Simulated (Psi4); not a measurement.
C5H5Tl, charge +1, doublet, at the geometry of the source list (a state made from the parent by changing its charge; the spin is typed, not shown lowest) (core potentials on Tl). Base run: Psi4 with B3LYP/def2-SV(P).

Geometry (Å):
```xyz
11

Tl     1.5374     0.1547    -1.5826
C      0.3820    -1.0452     0.4754
C     -0.6326    -0.9045    -0.4957
C     -0.9145     0.4721    -0.6362
C     -0.0747     1.1817     0.2490
C      0.7263     0.2436     0.9366
H      0.7105    -1.9741     0.9083
H     -1.2055    -1.7082    -0.9263
H     -1.7378     0.8899    -1.1894
H     -0.1521     2.2296     0.4819
H      1.3611     0.4603     1.7790
```
Charge +1, spin multiplicity 2.
Orbitals are unrestricted.
All else is at Psi4's defaults (density fitting).

The base run was repeated with changes; each row names its change, and settings that it needs were set with it.

```json
[
 {"change": "base", "E (Eh)": "-365.67499", "<S^2>": "0.764", "core-seconds (rough)": "60"},
 {"change": "functional = bp86", "E (Eh)": "-365.75484", "<S^2>": "0.759", "core-seconds (rough)": "30"},
 {"change": "functional = pbe0", "E (Eh)": "-365.38269", "<S^2>": "0.770", "core-seconds (rough)": "20"},
 {"change": "functional = cam-b3lyp", "E (Eh)": "-365.45611", "<S^2>": "0.771", "core-seconds (rough)": "20"},
 {"change": "functional = r2scan", "E (Eh)": "-365.57692", "<S^2>": "0.779", "core-seconds (rough)": "70"},
 {"change": "functional = blyp", "E (Eh)": "-365.49841", "<S^2>": "0.758", "core-seconds (rough)": "30"},
 {"change": "functional = tpssh", "E (Eh)": "-365.58814", "<S^2>": "0.767", "core-seconds (rough)": "100"},
 {"change": "functional = wb97x-v", "E (Eh)": "-365.52653", "<S^2>": "0.769", "core-seconds (rough)": "200"},
 {"change": "functional = hf (with energy('scf'))", "E (Eh)": "-363.27572", "<S^2>": "0.758", "core-seconds (rough)": "4"},
 {"change": "functional = m06-2x", "E (Eh)": "-365.40265", "<S^2>": "0.765", "core-seconds (rough)": "30"},
 {"change": "functional = bhhlyp", "E (Eh)": "-365.36728", "<S^2>": "0.785", "core-seconds (rough)": "40"},
 {"change": "functional = wb97m-v", "E (Eh)": "-365.44560", "<S^2>": "0.764", "core-seconds (rough)": "200"},
 {"change": "functional = scan", "E (Eh)": "-365.58160", "<S^2>": "0.798", "core-seconds (rough)": "50"}
]
```

Total energies compare only within one method and basis.

Open shells are given as the SCF converged; they aren't shown to be the lowest states, and a large step between rows can be another state.
